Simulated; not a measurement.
The cerium ion Ce2+, 56 electrons, occupied as [Xe] 4f2. Method: Dirac Kohn-Sham, PBE, spin-unpolarised, spherical densities, finite nucleus; open shells fill j = l - 1/2 first; Fermi nuclear charge, rms radius 4.8771 fm; computed with a radial shooting solver on a logarithmic mesh with Libxc functionals.

Normalised radial functions P(r) = r R(r) (large component), r in bohr:

r           4d5/2    5s1/2   4f7/2
0.001319   0.0000   0.0425  0.0000
0.001745   0.0000   0.0533  0.0000
0.002309   0.0000   0.0663  0.0000
0.003056   0.0001   0.0813  0.0000
0.004043   0.0002   0.0981  0.0000
0.00535    0.0005   0.1157  0.0000
0.007078   0.0010   0.1319  0.0000
0.009365   0.0023   0.1433  0.0000
0.01239    0.0050   0.1445  0.0000
0.0164     0.0106   0.1283  0.0001
0.02169    0.0222   0.0872  0.0002
0.0287     0.0448   0.0164  0.0006
0.03798    0.0869  -0.0793  0.0017
0.05025    0.1601  -0.1775  0.0044
0.06649    0.2758  -0.2334  0.0109
0.08797    0.4346  -0.1908  0.0258
0.1164     0.6073  -0.0228  0.0573
0.154      0.7161   0.2107  0.1180
0.2038     0.6402   0.3433  0.2219
0.2696     0.2793   0.2029  0.3764
0.3567    -0.3308  -0.1834  0.5682
0.472     -0.9549  -0.4941  0.7555
0.6245    -1.2717  -0.3617  0.8758
0.8264    -1.1392   0.2056  0.8831
1.093     -0.7302   0.7762  0.7865
1.447     -0.3349   0.9497  0.6323
1.914     -0.1049   0.7106  0.4596
2.533     -0.0206   0.3466  0.2977
3.351     -0.0022   0.1074  0.1688
4.434     -0.0001   0.0194  0.0792
5.867     0.0000   0.0017  0.0276

4d5/2: eigenvalue -114.99 eV, 1 radial node at r = 0.309 bohr, <r> = 0.754 bohr, 90 % of the charge inside 1.13 bohr. 5s1/2: eigenvalue -49.935 eV, 4 radial nodes at r = 0.0303, 0.120, 0.316, 0.756 bohr, <r> = 1.54 bohr, 90 % of the charge inside 2.22 bohr. 4f7/2 (empty): eigenvalue -12.752 eV, 0 radial nodes, <r> = 1.23 bohr, 90 % of the charge inside 2.21 bohr.

Time and hardware: the calculation behind this took 0.11 s (wall time) on one thread (processor not recorded).
